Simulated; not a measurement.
Born–Oppenheimer molecular dynamics of H₆OSiZn (9 atoms, charge 0, multiplicity 1). It starts at the highest image of a converged band. Of that band: Neighbouring images differ by up to 2.3 eV, so the band resolves the path poorly. A vibrational analysis at the climbing image gives one clearly imaginary mode, 1577i cm⁻¹: a first-order saddle point.

Computed with RKS BHLYP-D4/def2-SVP.

```json
{"ensemble": "NVE (velocity Verlet)", "time step": "0.5 fs", "steps asked": "200", "starting velocities drawn for": "300 K", "seed": "7209"}
```

First frame:

```xyz
9
Properties=species:S:1:pos:R:3
Zn -1.026 0.111 -0.447
Si 1.401 -0.143 0.594
O -1.504 0.223 -2.154
H -0.491 -0.013 1.052
H -1.664 0.089 1.154
H 1.655 -0.425 2.032
H 2.107 1.116 0.244
H 1.968 -1.266 -0.195
H -2.446 0.310 -2.280
```

(1) How far do the bonds stretch over the last three quarters of this one trajectory? (Pairs bonded in most of those frames.)

Answers

(1) 
| bond | mean (Å) | spread (Å) | shortest | longest |
| --- | --- | --- | --- | --- |
| Zn1–O3 | 1.813 | 0.040 | 1.74 | 1.87 |
| Zn1–H5 | 1.589 | 0.065 | 1.47 | 1.70 |
| Si2–H4 | 1.523 | 0.118 | 1.34 | 1.70 |
| Si2–H6 | 1.487 | 0.049 | 1.41 | 1.57 |
| Si2–H7 | 1.483 | 0.010 | 1.47 | 1.51 |
| Si2–H8 | 1.481 | 0.012 | 1.46 | 1.51 |
| O3–H9 | 0.956 | 0.026 | 0.92 | 1.00 |

Mean temperature of the second half: 2033 K. The conserved energy stayed within 0.44 meV per atom of its start (net change -0.017 meV per atom), so the integration is sound. The kinetic energy rose, since the run started high on the potential surface and went downhill. It ends in pieces (H2OZn + H4Si), so much of that is their flight and rotation, not heat. A run of 0.1 ps of so small a system gives no equilibrium averages. The orbitals stay closed-shell, which can raise the energy where a bond breaks towards radicals; this wasn't checked here.

The run took 5.7 min on 2 threads of Intel(R) Xeon(R) Platinum 8488C (Sapphire Rapids), with other jobs on the host, peak memory 0.21 GiB.
